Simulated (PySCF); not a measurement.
PySCF was given this input:
```python
from pyscf import gto, scf, dft

mol = gto.M(
    atom='''
C    -2.061710   -0.720155    0.434554
C    -0.755156   -0.088984    0.081777
C    -0.830512    1.276853   -0.518725
C     0.407271   -0.716994    0.294597
C     1.659042   -0.162095   -0.021336
N     2.691517    0.273062   -0.271946
H    -2.596792   -0.095801    1.149852
H    -1.927166   -1.709193    0.864905
H    -2.686804   -0.805952   -0.454084
H     0.159033    1.664938   -0.746085
H    -1.418667    1.249558   -1.435971
H    -1.328596    1.960175    0.169020
H     0.444766   -1.706911    0.730784
''',
    basis='pcseg-0',
    charge=0,
    spin=0,
    verbose=4,
    max_memory=1800,
)

mf = dft.RKS(mol)
mf.xc = 'r2scan'
mf = mf.density_fit(auxbasis='def2-universal-jkfit')
mf.kernel()
```

Problem. What does this run give for the HOMO-LUMO gap, HOMO energy, Mulliken (on the basis functions themselves) charges in atom order, number of basis functions, nuclear repulsion energy?

Solution. 
```json
{
  "HOMO-LUMO gap": "4.99 eV",
  "HOMO energy": "-6.87 eV",
  "Mulliken (on the basis functions themselves) charges in atom order": "C1 -0.61, C2 -0.19, C3 -0.61, C4 -0.07, C5 0.06, N6 -0.38, H7 0.26, H8 0.25, H9 0.26, H10 0.27, H11 0.25, H12 0.25, H13 0.26",
  "number_of_basis_functions": "68",
  "nuclear_repulsion_energy": "203.5029 Eh"
}
```
